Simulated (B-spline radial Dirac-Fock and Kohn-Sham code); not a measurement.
## Scattering functions of Ac⁶⁹⁺

System: the Ac⁶⁹⁺ ion in the configuration [Ar] 3d2.

The run's input, task.json:

```json
{"items": [{
  "Z": 89,
  "q": 69,
  "cfg": [[1, 0, 2], [2, 0, 2], [2, 1, 6], [3, 0, 2], [3, 1, 6], [3, 2, 2]],
  "A": 227,
  "rrms": 5.6697,
  "do": ["scatter"],
  "s": [0.0, 0.1, 0.12, 0.14, 0.17, 0.21, 0.25, 0.3, 0.36, 0.43, 0.52, 0.62, 0.75, 0.9, 1.08, 1.3, 1.56, 1.88, 2.26, 2.71, 3.26, 3.92, 4.72],
  "pz": [0, 0.1, 0.2, 0.3, 0.4, 0.5, 0.6, 0.8, 1.0, 1.2, 1.4, 1.6, 1.8, 2.0, 2.5, 3.0, 4.0, 5.0, 7.0, 10.0, 15.0, 20.0, 30.0, 40.0, 60.0, 100.0],
  "hv_scatter": [2000, 8047.8, 17479.3, 20000, 50000, 200000, 500000, 1000000]
}]}
```

Launch: `python xray_run.py task.json out`

The computed values come from a radial finite-basis atomic code: relativistic Hartree-Fock (Dirac-Fock) wave functions, averaged over the configuration. f₀ is the Fourier transform of the spherical electron density, S the Waller-Hartree incoherent function, and s = sin θ/λ. The electron scattering factor follows from the Mott-Bethe formula f_e = 0.023934 Å⁻¹·(Z − f₀)/s².

| s (Å⁻¹) | f₀ | S | f_e (Å) |
| --- | --- | --- | --- |
| 0 | 20.000 | 0.000 | – |
| 0.1 | 19.980 | 0.021 | 165.193 |
| 0.12 | 19.971 | 0.030 | 114.732 |
| 0.14 | 19.961 | 0.041 | 84.305 |
| 0.17 | 19.942 | 0.060 | 57.191 |
| 0.21 | 19.912 | 0.091 | 37.496 |
| 0.25 | 19.875 | 0.129 | 26.471 |
| 0.3 | 19.820 | 0.185 | 18.397 |
| 0.36 | 19.742 | 0.265 | 12.790 |
| 0.43 | 19.634 | 0.375 | 8.979 |
| 0.52 | 19.468 | 0.544 | 6.155 |
| 0.62 | 19.250 | 0.763 | 4.343 |
| 0.75 | 18.916 | 1.094 | 2.982 |
| 0.9 | 18.468 | 1.534 | 2.084 |
| 1.08 | 17.851 | 2.127 | 1.460 |
| 1.3 | 17.001 | 2.921 | 1.020 |
| 1.56 | 15.903 | 3.915 | 0.719 |
| 1.88 | 14.483 | 5.152 | 0.505 |
| 2.26 | 12.809 | 6.559 | 0.357 |
| 2.71 | 10.989 | 8.063 | 0.254 |
| 3.26 | 9.150 | 9.626 | 0.180 |
| 3.92 | 7.555 | 11.129 | 0.127 |
| 4.72 | 6.332 | 12.523 | 0.089 |

f₀ starts at the number of electrons, 20, and has fallen to half at s ≈ 3.01 Å⁻¹. The sum of ⟨r²⟩ over the electrons is 0.2726 bohr². For an ion f_e diverges as s goes to zero, because of the net charge.
